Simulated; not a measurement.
def2 core potentials replace the inner electrons of Sb.

Species: Ga11Sb11H28 rod of 4 cages (charge 0, multiplicity 1).

Calculation: the program with PBE-D3(BJ)/def2-SVP. No frequencies were computed at this level.

Input:
```yaml
crystal:
  periodic: [false, false, false]
  atoms:
    - { symbol: Ga, position_ang: [0.7586, -2.2914, -0.7743] }
    - { symbol: Sb, position_ang: [-0.7664, -3.8164, 0.7507] }
    - { symbol: Sb, position_ang: [-0.7664, -0.7664, -2.2993] }
    - { symbol: Sb, position_ang: [2.2836, -0.7664, 0.7507] }
    - { symbol: Ga, position_ang: [-2.2914, -5.3414, -0.7743] }
    - { symbol: Ga, position_ang: [-2.2914, -2.2914, -3.8243] }
    - { symbol: Ga, position_ang: [-2.2914, -2.2914, 2.2757] }
    - { symbol: Ga, position_ang: [-2.2914, 0.7586, -0.7743] }
    - { symbol: Ga, position_ang: [0.7586, 0.7586, -3.8243] }
    - { symbol: Ga, position_ang: [0.7586, 0.7586, 2.2757] }
    - { symbol: Ga, position_ang: [3.8086, 0.7586, -0.7743] }
    - { symbol: Sb, position_ang: [-3.8164, -3.8164, -2.2993] }
    - { symbol: Sb, position_ang: [-3.8164, -0.7664, 0.7507] }
    - { symbol: Sb, position_ang: [-0.7664, -0.7664, 3.8007] }
    - { symbol: Sb, position_ang: [-0.7664, 2.2836, 0.7507] }
    - { symbol: Sb, position_ang: [2.2836, 2.2836, -2.2993] }
    - { symbol: Ga, position_ang: [-5.3414, -2.2914, -0.7743] }
    - { symbol: Ga, position_ang: [0.7586, 3.8086, -0.7743] }
    - { symbol: Sb, position_ang: [2.2836, 2.2836, 3.8007] }
    - { symbol: Sb, position_ang: [5.3336, 2.2836, 0.7507] }
    - { symbol: Ga, position_ang: [3.8086, 3.8086, 2.2757] }
    - { symbol: Sb, position_ang: [2.2836, 5.3336, 0.7507] }
    - { symbol: H, position_ang: [1.665, -3.1979, -1.6807] }
    - { symbol: H, position_ang: [0.2382, -4.821, 1.7553] }
    - { symbol: H, position_ang: [3.2882, -1.771, 1.7553] }
    - { symbol: H, position_ang: [-1.385, -6.2479, -1.6807] }
    - { symbol: H, position_ang: [-3.1979, -6.2479, 0.1322] }
    - { symbol: H, position_ang: [-1.385, -3.1979, -4.7307] }
    - { symbol: H, position_ang: [-3.1979, -1.385, -4.7307] }
    - { symbol: H, position_ang: [-3.1979, -3.1979, 3.1822] }
    - { symbol: H, position_ang: [-3.1979, 1.665, -1.6807] }
    - { symbol: H, position_ang: [1.665, -0.1479, -4.7307] }
    - { symbol: H, position_ang: [-0.1479, 1.665, -4.7307] }
    - { symbol: H, position_ang: [4.715, -0.1479, -1.6807] }
    - { symbol: H, position_ang: [-4.821, -4.821, -3.3039] }
    - { symbol: H, position_ang: [-4.821, 0.2382, 1.7553] }
    - { symbol: H, position_ang: [-1.771, 0.2382, 4.8053] }
    - { symbol: H, position_ang: [0.2382, -1.771, 4.8053] }
    - { symbol: H, position_ang: [-1.771, 3.2882, 1.7553] }
    - { symbol: H, position_ang: [3.2882, 3.2882, -3.3039] }
    - { symbol: H, position_ang: [-6.2479, -1.385, -1.6807] }
    - { symbol: H, position_ang: [-6.2479, -3.1979, 0.1322] }
    - { symbol: H, position_ang: [-0.1479, 4.715, -1.6807] }
    - { symbol: H, position_ang: [1.279, 3.2882, 4.8053] }
    - { symbol: H, position_ang: [3.2882, 1.279, 4.8053] }
    - { symbol: H, position_ang: [6.3382, 1.279, 1.7553] }
    - { symbol: H, position_ang: [6.3382, 3.2882, -0.2539] }
    - { symbol: H, position_ang: [4.715, 4.715, 3.1822] }
    - { symbol: H, position_ang: [1.279, 6.3382, 1.7553] }
    - { symbol: H, position_ang: [3.2882, 6.3382, -0.2539] }
basis:
  gaussian: { orbitals: def2-svp }
hamiltonian:
  xc: pbe
  dispersion: d3bj
relax:
  max_steps: 150
  f_tol: 0.02
scf:
  lower_state_search: "off"
```

Output:

```
Functional definition: PBE
these checks for a lower state are left out or cut short: stability, starts, cluster_reference, orbital_swaps, neighbouring_geometries, increment
9005 factors; their error is unknown
mean field evaluation 1: about -648357.3202 eV, gradient 1.0e2 eV
mean field evaluation 2: about -647649.1789 eV, gradient 3.7e2 eV
mean field evaluation 4: about -648368.3110 eV, gradient 5.3e1 eV
mean field evaluation 8: about -648373.5826 eV, gradient 1.2e0 eV
mean field evaluation 16: about -648373.2991 eV, gradient 2.1e-2 eV
mean field -648373.29911427 eV, -23827.2792592426 hartree, gradient 4.9e-6 eV, S^2 0.000000; 0 other end points of the search recorded, 0 dependent functions left out
reference -648373.29923689 eV, -23827.2792637490 hartree; 311, 311 occupied and 467, 467 virtual orbitals, 9005 factors
relax step   1: F+E_penalty+E_count = -648376.97737104 eV  Δ(F+E_penalty+E_count) = +0.000e0 eV  max|allowed force component| = 8.864e-1 eV/Å  Δτ_max = 0.0000 Å  (25 SCF iters, accepted)
these checks for a lower state are left out or cut short: stability, starts, cluster_reference, orbital_swaps, neighbouring_geometries, increment
9005 factors; their error is unknown
mean field evaluation 32: about -648375.1384 eV, gradient 7.7e-3 eV
mean field -648374.86992131 eV, -23827.3369853368 hartree, gradient 1.8e-6 eV, S^2 0.000000; 0 other end points of the search recorded, 0 dependent functions left out
reference -648374.87004610 eV, -23827.3369899225 hartree; 311, 311 occupied and 467, 467 virtual orbitals, 9005 factors
relax step   2: F+E_penalty+E_count = -648378.54372764 eV  Δ(F+E_penalty+E_count) = -1.566e0 eV  max|allowed force component| = 5.014e-1 eV/Å  Δτ_max = 0.1947 Å  (27 SCF iters, accepted)
these checks for a lower state are left out or cut short: stability, starts, cluster_reference, orbital_swaps, neighbouring_geometries, increment
9005 factors; their error is unknown
mean field -648375.21098973 eV, -23827.3495193698 hartree, gradient 1.9e-6 eV, S^2 0.000000; 0 other end points of the search recorded, 0 dependent functions left out
reference -648375.21111477 eV, -23827.3495239650 hartree; 311, 311 occupied and 467, 467 virtual orbitals, 9005 factors
relax step   3: F+E_penalty+E_count = -648378.84546029 eV  Δ(F+E_penalty+E_count) = -3.017e-1 eV  max|allowed force component| = 1.505e-1 eV/Å  Δτ_max = 0.1417 Å  (22 SCF iters, accepted)
these checks for a lower state are left out or cut short: stability, starts, cluster_reference, orbital_swaps, neighbouring_geometries, increment
9005 factors; their error is unknown
mean field -648375.27446798 eV, -23827.3518521524 hartree, gradient 1.0e-6 eV, S^2 0.000000; 0 other end points of the search recorded, 0 dependent functions left out
reference -648375.27459322 eV, -23827.3518567550 hartree; 311, 311 occupied and 467, 467 virtual orbitals, 9005 factors
relax step   4: F+E_penalty+E_count = -648378.88864034 eV  Δ(F+E_penalty+E_count) = -4.318e-2 eV  max|allowed force component| = 5.404e-2 eV/Å  Δτ_max = 0.0774 Å  (22 SCF iters, accepted)
these checks for a lower state are left out or cut short: stability, starts, cluster_reference, orbital_swaps, neighbouring_geometries, increment
9005 factors; their error is unknown
mean field -648375.21968814 eV, -23827.3498390307 hartree, gradient 1.3e-6 eV, S^2 0.000000; 0 other end points of the search recorded, 0 dependent functions left out
reference -648375.21981259 eV, -23827.3498436041 hartree; 311, 311 occupied and 467, 467 virtual orbitals, 9005 factors
relax step   5: F+E_penalty+E_count = -648378.83988760 eV  Δ(F+E_penalty+E_count) = +4.875e-2 eV  max|allowed force component| = 2.377e-1 eV/Å  Δτ_max = 0.2000 Å  (22 SCF iters, rejected (line search))
these checks for a lower state are left out or cut short: stability, starts, cluster_reference, orbital_swaps, neighbouring_geometries, increment
9005 factors; their error is unknown
mean field evaluation 64: about -648375.5477 eV, gradient 6.4e-2 eV
mean field -648375.28857055 eV, -23827.3523704123 hartree, gradient 1.0e-6 eV, S^2 0.000000; 0 other end points of the search recorded, 0 dependent functions left out
reference -648375.28869559 eV, -23827.3523750074 hartree; 311, 311 occupied and 467, 467 virtual orbitals, 9005 factors
relax step   6: F+E_penalty+E_count = -648378.90515955 eV  Δ(F+E_penalty+E_count) = -1.652e-2 eV  max|allowed force component| = 4.573e-2 eV/Å  Δτ_max = 0.0623 Å  (21 SCF iters, accepted)
these checks for a lower state are left out or cut short: stability, starts, cluster_reference, orbital_swaps, neighbouring_geometries, increment
9005 factors; their error is unknown
mean field -648375.28895428 eV, -23827.3523845143 hartree, gradient 2.2e-6 eV, S^2 0.000000; 0 other end points of the search recorded, 0 dependent functions left out
reference -648375.28907933 eV, -23827.3523891097 hartree; 311, 311 occupied and 467, 467 virtual orbitals, 9005 factors
relax step   7: F+E_penalty+E_count = -648378.90617324 eV  Δ(F+E_penalty+E_count) = -1.014e-3 eV  max|allowed force component| = 5.314e-2 eV/Å  Δτ_max = 0.0934 Å  (20 SCF iters, accepted)
these checks for a lower state are left out or cut short: stability, starts, cluster_reference, orbital_swaps, neighbouring_geometries, increment
9005 factors; their error is unknown
mean field -648375.28833268 eV, -23827.3523616707 hartree, gradient 1.3e-6 eV, S^2 0.000000; 0 other end points of the search recorded, 0 dependent functions left out
reference -648375.28845761 eV, -23827.3523662618 hartree; 311, 311 occupied and 467, 467 virtual orbitals, 9005 factors
relax step   8: F+E_penalty+E_count = -648378.91036736 eV  Δ(F+E_penalty+E_count) = -4.194e-3 eV  max|allowed force component| = 2.029e-2 eV/Å  Δτ_max = 0.0229 Å  (22 SCF iters, accepted)
these checks for a lower state are left out or cut short: stability, starts, cluster_reference, orbital_swaps, neighbouring_geometries, increment
9005 factors; their error is unknown
mean field -648375.28494982 eV, -23827.3522373530 hartree, gradient 1.5e-6 eV, S^2 0.000000; 0 other end points of the search recorded, 0 dependent functions left out
reference -648375.28507469 eV, -23827.3522419418 hartree; 311, 311 occupied and 467, 467 virtual orbitals, 9005 factors
relax step   9: F+E_penalty+E_count = -648378.90940441 eV  Δ(F+E_penalty+E_count) = +9.630e-4 eV  max|allowed force component| = 6.250e-2 eV/Å  Δτ_max = 0.0332 Å  (22 SCF iters, rejected (line search))
these checks for a lower state are left out or cut short: stability, starts, cluster_reference, orbital_swaps, neighbouring_geometries, increment
9005 factors; their error is unknown
mean field evaluation 96: about -648375.5491 eV, gradient 2.1e-3 eV
mean field -648375.28957042 eV, -23827.3524071569 hartree, gradient 1.4e-6 eV, S^2 0.000000; 0 other end points of the search recorded, 0 dependent functions left out
reference -648375.28969538 eV, -23827.3524117491 hartree; 311, 311 occupied and 467, 467 virtual orbitals, 9005 factors
relax step  10: F+E_penalty+E_count = -648378.91123197 eV  Δ(F+E_penalty+E_count) = -8.646e-4 eV  max|allowed force component| = 1.209e-2 eV/Å  Δτ_max = 0.0158 Å  (23 SCF iters, accepted)
Total energy: -648378.91135694 eV, -23827.4855053565 hartree
Atom 0 at     0.682705    -2.438022    -0.915833 Å, force     0.001312    -0.007695    -0.002520 eV/Å
Atom 1 at    -0.892284    -3.889071     0.659592 Å, force     0.002785     0.005061    -0.000086 eV/Å
Atom 2 at    -0.776479    -0.776479    -2.355515 Å, force     0.002828     0.002828     0.002841 eV/Å
Atom 3 at     2.250912    -0.780182     0.619612 Å, force     0.003925    -0.005229    -0.002976 eV/Å
Atom 4 at    -2.423355    -5.646859    -0.802797 Å, force    -0.002071     0.001819     0.002184 eV/Å
Atom 5 at    -2.347010    -2.347010    -3.966809 Å, force    -0.003689    -0.003689     0.002512 eV/Å
Atom 6 at    -2.491939    -2.491939     2.236065 Å, force    -0.002494    -0.002494     0.008205 eV/Å
Atom 7 at    -2.438022     0.682705    -0.915833 Å, force    -0.007695     0.001312    -0.002520 eV/Å
Atom 8 at     0.673927     0.673927    -4.071263 Å, force     0.000025     0.000025     0.000215 eV/Å
Atom 9 at     0.759629     0.759629     2.155187 Å, force     0.001405     0.001405     0.000812 eV/Å
Atom 10 at     3.848468     0.705649    -0.903525 Å, force     0.012087     0.004451    -0.001074 eV/Å
Atom 11 at    -3.760032    -3.760032    -2.167193 Å, force     0.001028     0.001028    -0.008814 eV/Å
Atom 12 at    -3.889071    -0.892284     0.659592 Å, force     0.005061     0.002785    -0.000086 eV/Å
Atom 13 at    -0.803890    -0.803890     3.617282 Å, force    -0.004955    -0.004955     0.003116 eV/Å
Atom 14 at    -0.780182     2.250912     0.619612 Å, force    -0.005229     0.003925    -0.002976 eV/Å
Atom 15 at     2.212058     2.212058    -2.343041 Å, force     0.003352     0.003352     0.001095 eV/Å
Atom 16 at    -5.646859    -2.423355    -0.802797 Å, force     0.001819    -0.002071     0.002184 eV/Å
Atom 17 at     0.705649     3.848468    -0.903525 Å, force     0.004451     0.012087    -0.001074 eV/Å
Atom 18 at     2.325351     2.325351     3.700787 Å, force     0.003132     0.003132     0.004017 eV/Å
Atom 19 at     5.224766     2.330490     0.814230 Å, force    -0.007476     0.007201    -0.004912 eV/Å
Atom 20 at     4.028731     4.028731     2.501576 Å, force     0.000243     0.000243     0.005956 eV/Å
Atom 21 at     2.330490     5.224766     0.814230 Å, force     0.007201    -0.007476    -0.004912 eV/Å
Atom 22 at     1.768233    -3.292985    -1.688494 Å, force    -0.000572     0.000263    -0.000692 eV/Å
Atom 23 at     0.168919    -4.680007     1.765073 Å, force     0.000675     0.000636    -0.000998 eV/Å
Atom 24 at     3.291055    -1.551492     1.763402 Å, force    -0.002220     0.001203     0.001425 eV/Å
Atom 25 at    -1.371394    -6.386451    -1.722139 Å, force    -0.000993    -0.002270     0.000148 eV/Å
Atom 26 at    -3.330937    -6.360219     0.277763 Å, force    -0.001009    -0.000135     0.002246 eV/Å
Atom 27 at    -1.313140    -3.290801    -4.704192 Å, force     0.001167    -0.000959     0.000926 eV/Å
Atom 28 at    -3.290801    -1.313140    -4.704192 Å, force    -0.000959     0.001167     0.000926 eV/Å
Atom 29 at    -3.250169    -3.250169     3.397517 Å, force    -0.000664    -0.000664    -0.001669 eV/Å
Atom 30 at    -3.292985     1.768233    -1.688494 Å, force     0.000263    -0.000572    -0.000692 eV/Å
Atom 31 at     1.774667    -0.214561    -4.773388 Å, force     0.001288     0.000025     0.000053 eV/Å
Atom 32 at    -0.214561     1.774667    -4.773388 Å, force     0.000025     0.001288     0.000053 eV/Å
Atom 33 at     4.982554    -0.080543    -1.672202 Å, force    -0.004838    -0.000897    -0.002784 eV/Å
Atom 34 at    -4.748157    -4.748157    -3.176326 Å, force    -0.001638    -0.001638     0.002161 eV/Å
Atom 35 at    -4.680007     0.168919     1.765073 Å, force     0.000636     0.000675    -0.000998 eV/Å
Atom 36 at    -1.541628     0.265064     4.749034 Å, force     0.002260     0.000586    -0.002589 eV/Å
Atom 37 at     0.265064    -1.541628     4.749034 Å, force     0.000586     0.002260    -0.002589 eV/Å
Atom 38 at    -1.551492     3.291055     1.763402 Å, force     0.001203    -0.002220     0.001425 eV/Å
Atom 39 at     3.308674     3.308674    -3.103971 Å, force    -0.001600    -0.001600    -0.002678 eV/Å
Atom 40 at    -6.386451    -1.371394    -1.722139 Å, force    -0.002270    -0.000993     0.000148 eV/Å
Atom 41 at    -6.360219    -3.330937     0.277763 Å, force    -0.000135    -0.001009     0.002246 eV/Å
Atom 42 at    -0.080543     4.982554    -1.672202 Å, force    -0.000897    -0.004838    -0.002784 eV/Å
Atom 43 at     1.399629     3.213386     4.843547 Å, force    -0.002041    -0.002989    -0.004560 eV/Å
Atom 44 at     3.213386     1.399629     4.843547 Å, force    -0.002989    -0.002041    -0.004560 eV/Å
Atom 45 at     6.374806     1.477577     1.766354 Å, force    -0.002268     0.002169     0.001226 eV/Å
Atom 46 at     6.367302     3.311893    -0.014895 Å, force     0.000223    -0.000631     0.005120 eV/Å
Atom 47 at     4.915760     4.915760     3.453022 Å, force    -0.001813    -0.001813     0.001954 eV/Å
Atom 48 at     1.477577     6.374806     1.766354 Å, force     0.002169    -0.002268     0.001226 eV/Å
Atom 49 at     3.311893     6.367302    -0.014895 Å, force    -0.000631     0.000223     0.005120 eV/Å
Dipole moment:     2.240589     2.240589     2.243376 e Å
Checks for a lower state left out: stability, starts, cluster_reference, orbital_swaps, neighbouring_geometries, increment
```

Cost: very roughly 29 core-minutes.
